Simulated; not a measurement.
The numbers below are computed, except where a source is named.
Species: Br3+. Configuration: [Ar] 3d10 4s2 4p1 5p1 (not the ground configuration).

Level of theory: scalar-relativistic Kohn-Sham, BLYP, spin-polarised, spherical densities, point nucleus; open shells are filled with parallel spins first (a radial shooting solver on a logarithmic mesh with Libxc functionals).

Energy parts (Ry):
| part | energy |
|---|---|
| total | -5206.80741 |
| kinetic | 5320.02359 |
| electron-nucleus | -12449.95216 |
| Hartree | 2105.46265 |
| exchange-correlation | -182.34149 |

Orbitals (lengths in bohr, moments of r in powers of bohr; <r^-3> diverges for s and p1/2; r(max) is where P^2 peaks):
orbital  occ.  eigenvalue (Ry)   r(max)      <r>  <r^-3>
1s up       1        -982.5594  0.02791  0.04275       -
1s down     1        -982.5508  0.02791  0.04275       -
2s up       1        -130.8062   0.1592   0.1895       -
2s down     1        -130.8015   0.1592   0.1895       -
2p up       3        -115.8014   0.1274   0.1654    1358
2p down     3        -115.7933   0.1274   0.1654    1358
3s up       1        -20.83821   0.4838   0.5511       -
3s down     1        -20.82668   0.4838   0.5510       -
3p up       3        -16.09884   0.4807   0.5634   197.6
3p down     3        -16.08572   0.4807   0.5632   197.6
3d up       5         -8.25112   0.4299   0.5867   23.46
3d down     5         -8.23438   0.4298   0.5853   23.52
4s up       1         -4.42729    1.351    1.513       -
4s down     1         -4.32679    1.347    1.516       -
4p up       1         -3.33265    1.503    1.708   23.33
4p down     0         -3.23636    1.503    1.719   23.11
5p up       1         -1.34357    3.670    3.825   5.709

The highest occupied level is 5p up at -18.280 eV. The configuration is held as typed, so some empty levels lie below it. The density falls to 0.001 e/bohr^3 at r = 4.59 bohr. Spin moment in Bohr magnetons: 2. Summed over all electrons, <r^2> = 32.31 bohr^2, which gives a Langevin (diamagnetic) susceptibility term of -25.6 x 10^-6 cm^3/mol.

The run behind this took 0.2 s of wall time on one thread (processor not recorded).
